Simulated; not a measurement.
Ag(IH)Br (C₃H₄AgBrN₂), 11 atoms. Hardware: 4 threads of Arm Neoverse V1 on a shared host.

In the def2 sets Ag takes a core potential; there is no spin–orbit coupling. Correlated methods freeze 14 core orbitals; core or outer-core shells of Ag, Br are correlated, in sets that lack core-valence functions.

**Question.** How many basis functions does each of these runs have, and roughly what does it cost? PBE0-D4/def2-SVP, charge 0 singlet, relaxation, 5 steps; PBE0-D4/def2-TZVP, charge 0 singlet, energy, from earlier orbitals; r2SCAN-D4/def2-TZVP, charge 0 singlet, energy, from earlier orbitals; B97M-V/def2-TZVP, charge 0 singlet, energy, from earlier orbitals; PBE-D4/def2-SVP, charge 0 singlet, energy, from earlier orbitals; HF/STO-3G, charge 0 singlet, energy; PBE-D4/def2-TZVP, charge 0 singlet, energy and forces, from earlier orbitals; PBE0-D4/def2-SVP, charge 0 singlet, energy, from earlier orbitals; RPA@PBE/def2-TZVP, charge 0 singlet, energy, from earlier orbitals; revPBE-D4/def2-TZVP, charge 0 singlet, energy, from earlier orbitals; MP2/def2-TZVP, charge 0 singlet, energy, from earlier orbitals; HF/def2-TZVP, charge 0 singlet, energy, from earlier orbitals.

**Answer.** Other jobs shared the machine, so times can vary by a factor of up to 3. A dash marks memory too small to be measured apart from the calling script's.

```csv
run,functions,fitting or Cholesky vectors,wall time,peak host memory (GiB)
"HF/STO-3G, charge 0 singlet, energy",74,928,0.95 s,–
"PBE-D4/def2-SVP, charge 0 singlet, energy, from earlier orbitals",153,1677,2.9 s,–
"PBE0-D4/def2-SVP, charge 0 singlet, energy, from earlier orbitals",153,1563,3.9 s,–
"revPBE-D4/def2-TZVP, charge 0 singlet, energy, from earlier orbitals",267,1755,4.9 s,–
"PBE-D4/def2-TZVP, charge 0 singlet, energy and forces, from earlier orbitals",267,1755,6 s,–
"HF/def2-TZVP, charge 0 singlet, energy, from earlier orbitals",267,2164,8.5 s,1.1
"MP2/def2-TZVP, charge 0 singlet, energy, from earlier orbitals",267,1912,9 s,0.83
"PBE0-D4/def2-TZVP, charge 0 singlet, energy, from earlier orbitals",267,1825,11 s,1
"r2SCAN-D4/def2-TZVP, charge 0 singlet, energy, from earlier orbitals",267,1755,11 s,–
"RPA@PBE/def2-TZVP, charge 0 singlet, energy, from earlier orbitals",267,1912,16 s,0.87
"B97M-V/def2-TZVP, charge 0 singlet, energy, from earlier orbitals",267,1755,22 s,0.55
"PBE0-D4/def2-SVP, charge 0 singlet, relaxation, 5 steps",153,1747,23 s,–
```
